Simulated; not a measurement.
Reaction (substitution at a C–O bond): `CO[Si]1(Cl)CO1` + `[SH][Mg][SH]` → `C[S][Mg][SH]` + `O[Si]1(Cl)CO1`

Gas-phase electronic energies from the program, PBE0-D4/def2-TZVP geometries. CCSD(T)/CBS adds triple-zeta CCSD(T) − MP2 to the extrapolated MP2 energy (def2 sets, frozen cores). Functionals use def2-TZVPP. B3LYP here is the variant with VWN-RPA as its local correlation; programs differ in this. For Mg outer-core shells are correlated without core-valence functions, which leaves a few kJ/mol of doubt a bond. One conformer a species, not always the lowest.

| level | ΔE (kJ/mol) | difference from CCSD(T)/CBS |
| --- | --- | --- |
| r2SCAN-D4 | -21.9 | 2.4 |
| PBE0-D4 | -23.2 | 1.1 |
| ωB97X-V | -18.3 | 6.0 |
| B2PLYP | -21.1 | 3.2 |
| PBE | -25.1 | -0.8 |
| r2SCAN | -22.4 | 1.9 |
| PBE0 | -24.3 | 0.0 |
| B3LYP | -19.0 | 5.3 |
| HF/def2-TZVPP | -12.0 | 12.3 |
| SCS-MP2/def2-TZVPP | -22.6 | 1.7 |
| CCSD/def2-TZVPP | -19.3 | 5.0 |
| CCSD(T)/def2-TZVPP | -20.8 | 3.5 |
| HF/def2-QZVPP | -11.3 | 13.0 |
| SCS-MP2/def2-QZVPP | -24.5 | -0.2 |
| HF/CBS(def2) | -11.2 | 13.1 |
| CCSD/CBS(def2) | -22.8 | 1.5 |
| CCSD(T)/CBS | -24.3 | 0 |

Largest T1 diagnostic among the species: 0.012.

In def2-TZVPP, CCSD(T) changes the Hartree–Fock value by −8.8 kJ/mol (the triples alone add −1.4 kJ/mol) and MP2 changes it by −14.7 kJ/mol.

CCSD(T)/CBS has its own doubt, a few kJ/mol and more with outer-core shells, so smaller differences from it don't rank the levels.

Wall-clock times of runs on species here (5 to 11 atoms): PBE0-D4/def2-TZVPP single point (4 runs), 1.1 to 4.8 s each; PBE0-D4/def2-TZVP vibrational analysis (2 runs), 21 s to 2.3 min each. They ran on 2 to 4 threads of various AMD EPYC and Arm Neoverse processors. The hosts were shared, so the times are rough. The program was a development build.
